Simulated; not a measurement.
Rg4+, 107 electrons, occupied as [Rn] 5f14 6d6 7p1 (not the ground configuration). Method: scalar-relativistic Kohn-Sham, r2SCAN, spin-polarised, spherical densities, finite nucleus; open shells are filled with parallel spins first (spin-orbit coupling, left out, can overturn this in heavy ions); meta-GGA in the generalised Kohn-Sham scheme; Fermi nuclear charge, rms radius 6.05 fm (estimated from 0.836 A^(1/3) + 0.57 fm); computed with a radial shooting solver on a logarithmic mesh with Libxc functionals.

Radial electron density D(r) = 4 pi r^2 rho(r):

| r (bohr) | D(r) (e/bohr) | spin D(r) |
|---|---|---|
| 0.002518 | 136.5 | -0.000710 |
| 0.00344 | 159.6 | -0.000639 |
| 0.004699 | 173.2 | -0.000328 |
| 0.00642 | 172.3 | 0.000359 |
| 0.008771 | 158.3 | 0.00157 |
| 0.01198 | 146.3 | 0.00359 |
| 0.01637 | 159.0 | 0.00765 |
| 0.02236 | 201.0 | 0.0186 |
| 0.0308 | 232.1 | 0.0508 |
| 0.04207 | 208.7 | 0.121 |
| 0.05748 | 183.3 | 0.211 |
| 0.07853 | 219.1 | 0.195 |
| 0.1073 | 217.0 | 0.0142 |
| 0.1466 | 158.6 | 0.0775 |
| 0.2002 | 176.4 | 0.398 |
| 0.2735 | 143.1 | 0.0742 |
| 0.3737 | 74.59 | 0.311 |
| 0.5105 | 74.27 | 0.809 |
| 0.6974 | 51.95 | -0.0823 |
| 0.9528 | 28.14 | 1.41 |
| 1.312 | 14.78 | 3.53 |
| 1.793 | 5.649 | 2.73 |
| 2.449 | 1.676 | 1.23 |
| 3.346 | 0.4028 | 0.367 |
| 4.571 | 0.04451 | 0.0436 |
| 6.244 | 0.001171 | 0.00117 |

D(r) has 5 maxima, at r = 0.00538, 0.0315, 0.0914, 0.217, 0.498 bohr, and minima at 0.0125, 0.0561, 0.156, 0.411 bohr, inside which lie 1.78, 10.53, 30.21, 62.71 electrons.

The calculation behind this took 0.41 s (wall time) on one thread (processor not recorded).
